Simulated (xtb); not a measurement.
F6S, charge +2, singlet, geometry from GFN2-xTB of the parent state (a state made from the parent by changing its charge); GFN2-xTB run with xtb 6.7.1.

Input for xtb:
```
$ xtb mol.xyz --gfn 2 --chrg 2 --uhf 0 --json

# file mol.xyz
7

F      0.60583172    -0.46165382    -1.39611638
S      0.00000000     0.00000000     0.00000000
F      1.29819968    -0.54124302     0.74231451
F     -0.69061044    -1.42240255     0.17066190
F     -1.29819968     0.54124302    -0.74231451
F      0.69061044     1.42240255    -0.17066190
F     -0.60583172     0.46165382     1.39611638
```

Predict the main parts of the log of this xtb run.


```
   ID    Z sym.   atoms
    1    9 F      1, 3-7
    2   16 S      2

           -------------------------------------------------
          |                Calculation Setup                |
           -------------------------------------------------

           -------------------------------------------------
          |                 G F N 2 - x T B                 |
           -------------------------------------------------

          ...................................................
          :                      SETUP                      :
          :.................................................:
          :  # basis functions                  34          :
          :  # atomic orbitals                  33          :
          :  # shells                           15          :
          :  # electrons                        46          :
          :  max. iterations                   250          :
          :  Hamiltonian                  GFN2-xTB          :
          :  restarted?                      false          :
          :  GBSA solvation                  false          :
          :  PC potential                    false          :
          :  electronic temp.          300.0000000     K    :
          :  accuracy                    1.0000000          :
          :  -> integral cutoff          0.2500000E+02      :
          :  -> integral neglect         0.1000000E-07      :
          :  -> SCF convergence          0.1000000E-05 Eh   :
          :  -> wf. convergence          0.1000000E-03 e    :
          :  Broyden damping             0.4000000          :
          :  net charge                          2          :
          :  unpaired electrons                  0          :
          ...................................................

 iter      E             dE          RMSdq      gap      omega  full diag
   1    -30.0547290 -0.300547E+02  0.869E+00    0.00       0.0  T
   2    -30.0650442 -0.103152E-01  0.518E+00    0.00       1.0  T
   3    -30.0826003 -0.175561E-01  0.132E+00    0.00       1.0  T
   4    -30.0862761 -0.367581E-02  0.768E-01    0.00       1.0  T
   5    -30.0879039 -0.162773E-02  0.954E-02    0.00       1.0  T
   6    -30.0878351  0.687754E-04  0.106E-01    0.00       1.0  T
   7    -30.0879057 -0.705663E-04  0.498E-02    0.00       1.0  T
   8    -30.0879119 -0.622631E-05  0.213E-02    0.00       1.8  T
   9    -30.0879114  0.466420E-06  0.187E-02    0.00       2.0  T
  10    -30.0879131 -0.164141E-05  0.743E-03    0.00       5.1  T
  11    -30.0879123  0.752062E-06  0.864E-03    0.00       4.4  T
  12    -30.0879132 -0.895394E-06  0.621E-04    0.00      60.8  T
  13    -30.0879132 -0.543253E-09  0.346E-04    0.00     109.3  T

   *** convergence criteria satisfied after 13 iterations ***

         :::::::::::::::::::::::::::::::::::::::::::::::::::::
         ::                     SUMMARY                     ::
         :::::::::::::::::::::::::::::::::::::::::::::::::::::
         :: total energy             -30.060226807334 Eh    ::
         :: gradient norm              0.055914980104 Eh/a0 ::
         :: HOMO-LUMO gap              0.000000869766 eV    ::
         ::.................................................::
         :: SCC energy               -30.087912717126 Eh    ::
         :: -> isotropic ES            0.485793441531 Eh    ::
         :: -> anisotropic ES          0.019203008174 Eh    ::
         :: -> anisotropic XC         -0.013755141787 Eh    ::
         :: -> dispersion             -0.003560314666 Eh    ::
         :: repulsion energy           0.027685909792 Eh    ::
         :: add. restraining           0.000000000000 Eh    ::
         :: total charge               2.000000000000 e     ::
         :::::::::::::::::::::::::::::::::::::::::::::::::::::

           -------------------------------------------------
          |                Property Printout                |
           -------------------------------------------------

[...]
        13        2.0000           -1.1499956             -31.2930
        14        2.0000           -1.1258041             -30.6347
        15        2.0000           -1.1258041             -30.6347
        16        2.0000           -1.1253222             -30.6216
        17        2.0000           -1.1253222             -30.6216
        18        2.0000           -1.1253222             -30.6216
        19        1.9887           -1.1185574             -30.4375
        20        1.9887           -1.1185573             -30.4375
        21        1.9887           -1.1185573             -30.4375
        22        1.3446           -1.1143265             -30.3224
        23        1.3446           -1.1143265             -30.3224 (HOMO)
        24        1.3446           -1.1143265             -30.3224 (LUMO)
        25                         -0.8440296             -22.9672
        26                         -0.4386298             -11.9357
        27                         -0.4386298             -11.9357
        28                         -0.4386298             -11.9357
        29                         -0.3264856              -8.8841
        30                         -0.3264856              -8.8841
        31                         -0.3264855              -8.8841
        32                          0.7834988              21.3201
        33                          0.7834988              21.3201
      -------------------------------------------------------------
                  HL-Gap            0.0000000 Eh            0.0000 eV
             Fermi-level           -1.1136437 Eh          -30.3038 eV

     #   Z          covCN         q      C6AA      α(0)
     1   9 F        0.789    -0.082    10.090     3.752
     2  16 S        4.727     2.495    72.884    14.369
     3   9 F        0.789    -0.082    10.090     3.752
     4   9 F        0.789    -0.082    10.090     3.752
     5   9 F        0.789    -0.082    10.090     3.752
     6   9 F        0.789    -0.082    10.090     3.752
     7   9 F        0.789    -0.082    10.090     3.752

 Mol. C6AA /au·bohr⁶  :        743.008801
 Mol. C8AA /au·bohr⁸  :      18671.536801
 Mol. α(0) /au        :         36.881970

Wiberg/Mayer (AO) data.
largest (>0.10) Wiberg bond orders for each atom

 ---------------------------------------------------------------------------
     #   Z sym  total        # sym  WBO       # sym  WBO       # sym  WBO
 ---------------------------------------------------------------------------
     1   9 F    1.064 --     2 S    0.688
     2  16 S    4.130 --     4 F    0.688     1 F    0.688     5 F    0.688
                             3 F    0.688     7 F    0.688     6 F    0.688
     3   9 F    1.064 --     2 S    0.688
     4   9 F    1.064 --     2 S    0.688
     5   9 F    1.064 --     2 S    0.688
     6   9 F    1.064 --     2 S    0.688
     7   9 F    1.064 --     2 S    0.688
 ---------------------------------------------------------------------------

Topologies differ in total number of bonds
Writing topology from bond orders to xtbtopo.mol

molecular dipole:
                 x           y           z       tot (Debye)
 q only:       -0.000      -0.000      -0.000
   full:       -0.000      -0.000      -0.000       0.000
molecular quadrupole (traceless):
                xx          xy          yy          xz          yz          zz
 q only:       -0.000       0.000      -0.000      -0.000       0.000       0.000
  q+dip:       -0.000       0.000      -0.000      -0.000       0.000       0.000
   full:       -0.000       0.000      -0.000      -0.000       0.000       0.000

           -------------------------------------------------
          | TOTAL ENERGY              -30.060226807334 Eh   |
          | GRADIENT NORM               0.055914980104 Eh/α |
          | HOMO-LUMO GAP               0.000000869766 eV   |
           -------------------------------------------------

normal termination of xtb
```
